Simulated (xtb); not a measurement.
Input for xtb, for I2 held in a triplet state (an excited state; the ground state is a singlet):
```
$ xtb mol.xyz --gfn 2 --uhf 2 --opt vtight --json

# file mol.xyz
2

I      1.31760294     0.00195027    -0.01934667
I     -1.32427022    -0.02517515    -0.04316041
```

Problem. What does this run give for the total energy at the end of the optimisation, dipole moment?

Solution. 
| Quantity | Result |
|---|---|
| total energy at the end of the optimisation | -7.5814 Eh |
| dipole moment | 0.00 D |
